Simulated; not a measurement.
Program: an electronic-structure code.

input.yaml

```yaml
crystal:
  lattice:
    - [7.67918, 0.0, 0.0]
    - [0.0, 7.67918, 0.0]
    - [0.0, 0.0, 19.2555]
  atoms:
    - { symbol: H, position: [0.409392, 0.0, 0.0519332] }
    - { symbol: H, position: [0.090608, 0.0, 0.0519332] }
    - { symbol: H, position: [0.909392, 0.0, 0.0519332] }
    - { symbol: H, position: [0.590608, 0.0, 0.0519332] }
    - { symbol: H, position: [0.409392, 0.5, 0.0519332] }
    - { symbol: H, position: [0.090608, 0.5, 0.0519332] }
    - { symbol: H, position: [0.909392, 0.5, 0.0519332] }
    - { symbol: H, position: [0.590608, 0.5, 0.0519332] }
    - { symbol: Si, position: [0.25, 0.0, 0.0968814] }
    - { symbol: Si, position: [0.75, 0.0, 0.0968814] }
    - { symbol: Si, position: [0.25, 0.5, 0.0968814] }
    - { symbol: Si, position: [0.75, 0.5, 0.0968814] }
    - { symbol: Si, position: [0.24999033, 0.25032287, 0.16421465] }
    - { symbol: Si, position: [0.75001108, 0.25030244, 0.16427328] }
    - { symbol: Si, position: [0.24996788, 0.74944923, 0.17022811] }
    - { symbol: Si, position: [0.74997725, 0.74939213, 0.17029104] }
    - { symbol: Si, position: [0.00011719, 0.24155804, 0.23284554] }
    - { symbol: Si, position: [0.49989334, 0.24161242, 0.23283695] }
    - { symbol: Si, position: [8.617e-05, 0.75360727, 0.24352778] }
    - { symbol: Si, position: [0.49984274, 0.75360943, 0.24352346] }
    - { symbol: Si, position: [0.00041498, 0.0110617, 0.31272291] }
    - { symbol: Si, position: [0.49945147, 0.01110715, 0.31268946] }
    - { symbol: Si, position: [0.00049931, 0.49030985, 0.30958445] }
    - { symbol: Si, position: [0.49958509, 0.49032475, 0.3096054] }
    - { symbol: Si, position: [0.24992006, 0.06131661, 0.3836525] }
    - { symbol: Si, position: [0.74988663, 0.06241209, 0.38292654] }
    - { symbol: Si, position: [0.25001842, 0.34554493, 0.34563309] }
    - { symbol: Si, position: [0.75009304, 0.34644705, 0.34482079] }
    - { symbol: Si, position: [0.68472395, 0.34765168, 0.57783708] }
    - { symbol: F, position: [0.51449284, 0.37141095, 0.53292095] }
    - { symbol: F, position: [0.71401813, 0.14883869, 0.59459269] }
    - { symbol: F, position: [0.84599485, 0.42324321, 0.5368869] }
    - { symbol: F, position: [0.66394578, 0.45123724, 0.64816759] }
basis:
  ecutwfc: 420.0
kpoints:
  mp_grid: { grid: [2, 2, 1] }
hamiltonian:
  xc: pbe
  pseudopotentials: { kind: paw, paw: { folder: soft_1 } }
scf:
  occupations: { method: gaussian, width: 0.02 }
  lower_state_search: "off"
  max_iter: 83
neb:
  images: 7
  f_tol: 0.03
  initial_path: idpp
  max_iterations: 8
  constraints: [{ sites: [0, 1, 2, 3, 4, 5, 6, 7, 8, 9, 10, 11] }]
  final_atoms:
    - { symbol: H, position: [0.409392, 0.0, 0.0519332] }
    - { symbol: H, position: [0.090608, 0.0, 0.0519332] }
    - { symbol: H, position: [0.909392, 0.0, 0.0519332] }
    - { symbol: H, position: [0.590608, 0.0, 0.0519332] }
    - { symbol: H, position: [0.409392, 0.5, 0.0519332] }
    - { symbol: H, position: [0.090608, 0.5, 0.0519332] }
    - { symbol: H, position: [0.909392, 0.5, 0.0519332] }
    - { symbol: H, position: [0.590608, 0.5, 0.0519332] }
    - { symbol: Si, position: [0.25, 0.0, 0.0968814] }
    - { symbol: Si, position: [0.75, 0.0, 0.0968814] }
    - { symbol: Si, position: [0.25, 0.5, 0.0968814] }
    - { symbol: Si, position: [0.75, 0.5, 0.0968814] }
    - { symbol: Si, position: [0.24999033, 0.25032287, 0.16421465] }
    - { symbol: Si, position: [0.75001108, 0.25030244, 0.16427328] }
    - { symbol: Si, position: [0.24996788, 0.74944923, 0.17022811] }
    - { symbol: Si, position: [0.74997725, 0.74939213, 0.17029104] }
    - { symbol: Si, position: [0.00011719, 0.24155804, 0.23284554] }
    - { symbol: Si, position: [0.49989334, 0.24161242, 0.23283695] }
    - { symbol: Si, position: [8.617e-05, 0.75360727, 0.24352778] }
    - { symbol: Si, position: [0.49984274, 0.75360943, 0.24352346] }
    - { symbol: Si, position: [0.00041498, 0.0110617, 0.31272291] }
    - { symbol: Si, position: [0.49945147, 0.01110715, 0.31268946] }
    - { symbol: Si, position: [0.00049931, 0.49030985, 0.30958445] }
    - { symbol: Si, position: [0.49958509, 0.49032475, 0.3096054] }
    - { symbol: Si, position: [0.24992006, 0.06131661, 0.3836525] }
    - { symbol: Si, position: [0.74988663, 0.06241209, 0.38292654] }
    - { symbol: Si, position: [0.25001842, 0.34554493, 0.34563309] }
    - { symbol: Si, position: [0.75009304, 0.34644705, 0.34482079] }
    - { symbol: Si, position: [0.68472395, 0.34765168, 0.57783708] }
    - { symbol: F, position: [0.51449284, 0.37141095, 0.53292095] }
    - { symbol: F, position: [0.71401813, 0.14883869, 0.59459269] }
    - { symbol: F, position: [0.84599485, 0.42324321, 0.5368869] }
    - { symbol: F, position: [0.66394578, 0.45123724, 0.64816759] }
  order_check: true
```

Launched with:

```bash
$ dft run input.yaml --threads 2 --pin off --max-ram 5120MiB --backend cpu --events-out ev --progress --plain --runs-dir out
```

Q: What does the program answer?

A: The input was rejected before any iteration.

```
Error: invalid value for `neb.final_atoms`: is identical to crystal.atoms — the two endpoints must differ for a path to exist
```

Run time: the PBE path search behind this (33 atoms in its input) lasted 0.03 s of wall time on 2 threads of Arm Neoverse V1. The host was shared, so the time is rough. The program was a development build.
